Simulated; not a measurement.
Species: the titanium ion Ti3+. Configuration: [Ar] 3d1.

All-electron calculation, scalar-relativistic Kohn-Sham, PBE, spin-polarised, spherical densities, finite nucleus; open shells are filled with parallel spins first; Fermi nuclear charge, rms radius 3.5921 fm. Program: a radial shooting solver on a logarithmic mesh with Libxc functionals.

Energy parts (eV):
| part | energy |
|---|---|
| total | -23179.021 |
| kinetic | 23376.095 |
| electron-nucleus | -54479.858 |
| Hartree | 9043.101 |
| exchange-correlation | -1118.358 |

Orbitals (lengths in bohr, moments of r in powers of bohr; r(90%) holds 90 % of the orbital's charge):
orbital	occ.	eigenvalue (eV)	r(90%)	<r^2>
1s up	1	-4902.332	0.124	0.006513
1s down	1	-4902.340	0.124	0.006513
2s up	1	-571.0679	0.505	0.1249
2s down	1	-570.7045	0.505	0.1248
2p up	3	-478.3105	0.477	0.1037
2p down	3	-478.0299	0.477	0.1036
3s up	1	-95.5617	1.48	1.132
3s down	1	-94.4345	1.48	1.133
3p up	3	-71.4333	1.61	1.305
3p down	3	-70.3218	1.62	1.308
3d up	1	-35.1774	2.08	1.960
3d down	0	-34.1144	2.10	1.983
4s up	0	-26.7273	3.76	7.667
4s down	0	-25.9505	3.76	7.648
4p up	0	-21.1685	4.27	9.813

The highest occupied level is 3d up at -35.177 eV. The spin density at the nucleus is -0.2682 e/bohr^3 (1s 0.0003, 2s -0.3461, 3s 0.0776). Summed over all electrons, <r^2> = 12.95 bohr^2, which gives a Langevin (diamagnetic) susceptibility term of -10.3 x 10^-6 cm^3/mol. The density falls to 0.001 e/bohr^3 at r = 2.78 bohr. For comparison, the ionisation energy in NIST's Atomic Spectra Database is 43.267 eV (measured). In exact Kohn-Sham theory the highest level is minus the ionisation energy, but local and semilocal functionals leave it too shallow, through self-interaction and a potential that decays too fast; potentials with the right tail come closer.

Cost: the calculation behind this took 0.13 s (wall time) on one thread (processor not recorded).
